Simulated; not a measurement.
Relaxations of different proposals for one formula. Al(Me)2(OSiH3), drawn as [CH3][Al]([CH3])[O][SiH3]. Multiplicity 1 throughout.

Atoms are numbered as in this geometry, which each start damages in one way:

```xyz
14

Al     0.1071     0.4968     0.2841
C      1.6251     1.6532    -0.2889
H      2.5975     1.1914    -0.0882
H      1.6183     2.6149     0.2287
H      1.6019     1.8581    -1.3635
C     -1.1352     0.7880     1.8153
H     -1.7838    -0.0814     1.9620
H     -1.7877     1.6523     1.6696
H     -0.6061     0.9642     2.7545
O     -0.1701    -0.9024    -0.6195
Si    -0.4588    -2.2816    -1.4277
H     -1.6743    -2.8746    -0.8628
H      0.7053    -3.1478    -1.2270
H     -0.6391    -1.9310    -2.8366
```
Charge 0, spin multiplicity 1.

Level of theory: PBE0/def2-TZVP, restricted.

|  | start | first stationary point | final structure | point group | ΔE (kcal/mol) |
|---|---|---|---|---|---|
| A | positions of Al1 and O10 exchanged | minimum | C[O][Al]([CH3])[SiH3] | Cs | 44.5 |
| B | bond C2-H3 stretched by 1.4 A | very flat minimum | same bonds | C1 | 0.0 |
| C | bond Al1-C2 stretched by 1.4 A | very flat minimum | same bonds | C1 | 0.0 |
| D | all coordinates scaled by 0.88 | very flat minimum | same bonds | C1 | 0.0 |

ΔE is the electronic energy of the final structure above the lowest one found. Bonds are judged by distance (1.2 times the sum of covalent radii, 1.32 for bridging hydrogen, 1.5 where pieces are held stiffly; atoms across a flat four-ring of two O, N, S or halogen bridges, and doubly bridged s-block atoms, are not joined). An optimiser finds the nearest stationary point, so a lower structure may exist.
